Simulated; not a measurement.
Reactions of FH$_{3}$NPZn (`N[PH][Zn][F]`).

Program: an electronic-structure code. Geometries: PBE0-D4/def2-TZVP. ΔE: electronic, gas phase. CCSD(T)/CBS adds triple-zeta CCSD(T) − MP2 to the extrapolated MP2 energy (def2 sets, frozen cores). This one scheme is used for every species, atoms too. DFT in def2-TZVPP. Open shells (•) are unrestricted, without spin–orbit coupling. Spin–orbit coupling would lower the free atoms: a little for F. def2 core potentials past Kr. For Te outer-core shells are correlated without core-valence functions, so the limit isn't a true one: a few kJ/mol of doubt a bond, and 10 to 20 or more in all where bonds break to atoms. Scalar relativity is left out up to krypton. Each species was taken in one conformer, which may not be the lowest.

```json
{"reaction": "`N[PH][Zn][F]` → F• + 3 H• + N• + P• + Zn (atom)", "CCSD(T)/CBS(def2) (kcal/mol)": "?"}
{"reaction": "`N[PH][Zn][F]` + `C[S][AlH2]` → `C[S][Zn][F]` + `N[PH][AlH2]`", "CCSD(T)/CBS(def2) (kcal/mol)": "9.7"}
{"reaction": "`N[PH][Zn][F]` + `[OH][AlH][AlH2]` → `[OH][AlH][Zn][F]` + `N[PH][AlH2]`", "CCSD(T)/CBS(def2) (kcal/mol)": "?"}
{"reaction": "`N[PH][Zn][F]` + `[AlH2][CH2][SiH3]` → `[F][Zn][CH2][SiH3]` + `N[PH][AlH2]`", "CCSD(T)/CBS(def2) (kcal/mol)": "3.0"}
{"reaction": "`N[PH][Zn][F]` + `[SiH3]S` → `[F][ZnH]` + `NPS[SiH3]`", "CCSD(T)/CBS(def2) (kcal/mol)": "-2.4"}
{"reaction": "`N[PH][Zn][F]` + `[AlH3]` → `N[PH][AlH2]` + `[F][ZnH]`", "CCSD(T)/CBS(def2) (kcal/mol)": "-1.0"}
{"reaction": "`N[PH][Zn][F]` + `C[SiH2]F` → `C[SiH](F)PN` + `[F][ZnH]`", "CCSD(T)/CBS(def2) (kcal/mol)": "3.7"}
{"reaction": "`N[PH][Zn][F]` + H₂Te → `NP[TeH]` + `[F][ZnH]`", "CCSD(T)/CBS(def2) (kcal/mol)": "-4.5"}
```

Task: Fill in the missing values. (Estimate.)

Result: Computed: `N[PH][Zn][F]` → F• + 3 H• + N• + P• + Zn (atom): +465.7 kcal/mol; `N[PH][Zn][F]` + `[OH][AlH][AlH2]` → `[OH][AlH][Zn][F]` + `N[PH][AlH2]`: -10.6 kcal/mol.

Largest T1 diagnostic: 0.018, for `[F][ZnH]`.

Wall times of runs on species here (3 to 12 atoms): PBE0-D4/def2-TZVPP single point (16 runs), 0.25 to 4.9 s each on 2 to 4 threads; CCSD(T)/def2-TZVPP single point (11 runs), 0.75 s to 4.5 min each on 2 to 4 threads, plus one NVIDIA H100 GPU for 2 of the runs; PBE0-D4/def2-TZVP relaxation (16 runs), 1.1 s to 2.1 min each on 2 to 4 threads; PBE0-D4/def2-TZVP vibrational analysis (14 runs), 1.5 s to 2.7 min each on 2 to 4 threads. They ran on various AMD EPYC, Arm Neoverse and Intel Xeon processors (where recorded). Some hosts and some GPUs were shared, so the times are rough. The program was a development build.
